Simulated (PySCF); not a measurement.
**Excitation energy of Rn⁺ by level of theory**

Rn⁺ [Xe] 4f14 5d10 6s2 6p5 (2P) → Rn⁺ [Xe] 4f14 5d10 6s1 6p6 (2S), as a difference of total energies. Computed with PySCF 2.14 in x2c-TZVPPall, with the spin-free X2C one-electron Hamiltonian (Gaussian nucleus). Correlated levels: valence and next inner shell: [Kr] 4d10 4f14 frozen. The calculations carry no spin-orbit coupling.

| method | excitation energy (cm⁻¹) |
| --- | --- |
| UHF | 138430 |
| MP2 (valence and next inner shell) | 118280 |
| SCS-MP2 (valence and next inner shell) | 117100 |
| CCSD (valence and next inner shell) | 112820 |
| CCSD(T) (valence and next inner shell) | 102230 |

A first-order spin-orbit estimate (lowest level to lowest level, LS coupling) adds 1.121 eV.

The coupled-cluster amplitudes are large for the upper state (T1 above 0.03 or a double amplitude above 0.15), so a single reference is strained.
